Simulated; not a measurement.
Reaction (formal exchange of groups at a Ge–F bond): `N#[C][Ge]([F])([C]#N)[C]#N` + `C#N` → `N#[C][Ge]([C]#N)([C]#N)[C]#N` + H–F

Computed with an electronic-structure code on PBE0-D4/def2-TZVP structures; ΔE is electronic, products minus reactants. CCSD(T)/CBS is the MP2 limit (def2-TZVPP, def2-QZVPP) plus CCSD(T) − MP2 in def2-TZVPP, frozen cores. This one scheme is used for every species. Functionals use def2-TZVPP. For Ge outer-core shells are correlated without core-valence functions, which leaves a few kJ/mol of doubt a bond. Scalar relativity is left out up to krypton.

```
                       species  r2SCANh energy (Eh)
  `N#[C][Ge]([F])([C]#N)[C]#N`          -2455.30998
                         `C#N`            -93.39789
`N#[C][Ge]([C]#N)([C]#N)[C]#N`          -2448.24381
                           H–F           -100.44147
```

Work out ΔE.

ΔE = (-2448.24381) + (-100.44147) − (-2455.30998) − (-93.39789) = 0.02259 Eh = +59.3 kJ/mol. CCSD(T)/CBS gives +47.1 kJ/mol.

Largest T1 diagnostic among the species: 0.014.

In def2-TZVPP, CCSD(T) changes the Hartree–Fock value by −23.6 kJ/mol (the triples alone add −2.9 kJ/mol) and MP2 changes it by −29.4 kJ/mol. From r2SCAN to r2SCAN0 (25 % exact exchange), in def2-TZVPP and without D4, ΔE moves by −3.1 kJ/mol.

Wall-clock times of runs on species here: PBE0-D4/def2-TZVP vibrational analysis (4 runs), 1.2 s to 4.5 min each. They ran on 2 to 4 threads of AMD EPYC 7R13 or Arm Neoverse V1 (where recorded), plus one NVIDIA H100 GPU for one of the runs. Some shared hosts and GPUs; development build.
